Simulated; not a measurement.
Relaxations of different proposals for one formula. [GeH2(NH2)]+. Multiplicity 1 throughout.

Level of theory: PBE/def2-TZVP, restricted as run.

```
                               start                                                                                                                                                    first stationary point              final structure  point group  ΔE (kcal/mol)
-  ---------------------------------  ------------------------------------------------------------------------------------------------------------------------------------------------------------------------  ---------------------------  -----------  -------------
A  pyramidal, angles summing to 284°                                                                                                                                                                   minimum  same bonds, trigonal planar          C2v            0.0
B                T-shaped, trans H/H                                                                                                                                                                   minimum  same bonds, trigonal planar          C2v            0.0
C                    trigonal planar  first-order saddle (Cs; trigonal planar; against the end: Ge–N 1.80 against 1.75 Å; sorted bond angles differing by up to 10°; H–Ge–N–H torsions 60/120° against 0/180°)  same bonds, trigonal planar          C2v            0.0
D                T-shaped, trans H/N                                                                                                                                                                   minimum  same bonds, trigonal planar          C2v            0.0
```

A symmetric start tends to keep its symmetry and may stop on a saddle point; such points were followed down their imaginary modes. ΔE is the electronic energy of the final structure above the lowest one found. Bonds are judged by distance (1.2 times the sum of covalent radii, 1.32 for bridging hydrogen, 1.5 where pieces are held stiffly; atoms across a flat four-ring of two O, N, S or halogen bridges, and doubly bridged s-block atoms, are not joined). An optimiser finds the nearest stationary point, so a lower structure may exist.
